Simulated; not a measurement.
One geometry of `O=Cc1ccc(C(=O)c2ccccc2)cc1` with charge +1, several levels of theory.

```yaml
crystal:
  periodic: [false, false, false]
  atoms:
    - {symbol: O, position_ang: [5.339943, 1.086067, -0.214333]}
    - {symbol: C, position_ang: [4.827594, 0.009686, -0.426133]}
    - {symbol: C, position_ang: [3.364949, -0.221590, -0.494592]}
    - {symbol: C, position_ang: [2.476604, 0.849796, -0.304423]}
    - {symbol: C, position_ang: [1.103219, 0.631314, -0.356685]}
    - {symbol: C, position_ang: [0.599954, -0.659335, -0.614999]}
    - {symbol: C, position_ang: [-0.867256, -0.943384, -0.770036]}
    - {symbol: O, position_ang: [-1.231820, -1.824983, -1.532833]}
    - {symbol: C, position_ang: [-1.867533, -0.145815, 0.004239]}
    - {symbol: C, position_ang: [-1.582200, 0.430575, 1.255040]}
    - {symbol: C, position_ang: [-2.582606, 1.098765, 1.964976]}
    - {symbol: C, position_ang: [-3.868480, 1.208738, 1.427173]}
    - {symbol: C, position_ang: [-4.161965, 0.629941, 0.185837]}
    - {symbol: C, position_ang: [-3.171857, -0.055495, -0.514442]}
    - {symbol: C, position_ang: [1.493355, -1.721889, -0.836650]}
    - {symbol: C, position_ang: [2.866239, -1.507229, -0.761208]}
    - {symbol: H, position_ang: [5.450333, -0.911736, -0.590028]}
    - {symbol: H, position_ang: [2.894208, 1.843735, -0.119667]}
    - {symbol: H, position_ang: [0.411154, 1.467415, -0.224958]}
    - {symbol: H, position_ang: [-0.583523, 0.330073, 1.688811]}
    - {symbol: H, position_ang: [-2.358133, 1.531916, 2.943883]}
    - {symbol: H, position_ang: [-4.648211, 1.740673, 1.980245]}
    - {symbol: H, position_ang: [-5.170383, 0.710418, -0.230402]}
    - {symbol: H, position_ang: [-3.381300, -0.535853, -1.473966]}
    - {symbol: H, position_ang: [1.080382, -2.706925, -1.068961]}
    - {symbol: H, position_ang: [3.567343, -2.334867, -0.915869]}
basis:
  gaussian: {orbitals: def2-TZVP, initial_orbitals: start.molden}
total_charge: 1
magnetization: {spin_polarized: true, initial_magnetization: 1}
hamiltonian: {xc: pbe, dispersion: d4}
scf: {omitted_lower_state_checks: [starts]}
output: {orbitals: {seedname: orbitals}}
```

The file start.molden holds the orbitals of an earlier run on this structure, at another level or in another basis.

```sh
$ dft run in.yaml --threads 4 --pin off --events-out ev --progress --plain --max-ram 9574MiB
```

Shortened log:

```
Functional definition: PBE
3262 factors; their error is unknown
mean field evaluation 1: about -18749.8644 eV, gradient 1.1e1 eV
mean field evaluation 2: about -18750.3069 eV, gradient 2.1e0 eV
mean field evaluation 4: about -18750.4034 eV, gradient 1.4e-1 eV
mean field evaluation 8: about -18750.2830 eV, gradient 2.2e-3 eV
mean field evaluation 16: about -18750.2830 eV, gradient 6.9e-4 eV
mean field -18750.28295157 eV, -689.0601890719 hartree, gradient 2.0e-6 eV, S^2 0.753692; 0 other end points of the search recorded, 0 dependent functions left out
reference -18750.28301306 eV, -689.0601913315 hartree; 55, 54 occupied and 501, 502 virtual orbitals, 3262 factors
Total energy: -18751.15640107 eV, -689.0922877492 hartree
Checks for a lower state left out: starts
```

It took 42 s on 4 threads of Arm Neoverse V1 on a shared host, peak host memory 1.9 GiB.

As the first input, with `gaussian: {orbitals: def2-TZVP}`, `hamiltonian: {xc: pbe0, dispersion: d4}` (abridged; 4.8 min):

```
Functional definition: PBE0
the host lacks memory for fits, so the integrals are decomposed
mean field evaluation 16: about -18750.4261 eV, gradient 5.3e-1 eV
mean field evaluation 32: about -18750.6174 eV, gradient 1.4e-5 eV
mean field -18750.61741878 eV, -689.0724805153 hartree, gradient 2.5e-6 eV, S^2 0.772672
Total energy: -18751.36428024 eV, -689.0999271676 hartree
Checks for a lower state left out: starts
```

Geometry: r2SCAN-D4/def2-SVP, that of the neutral singlet.

At PBE-D4/def2-TZVP the gap within one spin of the charge 1 doublet nearly closes, so an electron or hole may be smeared out by delocalisation error.
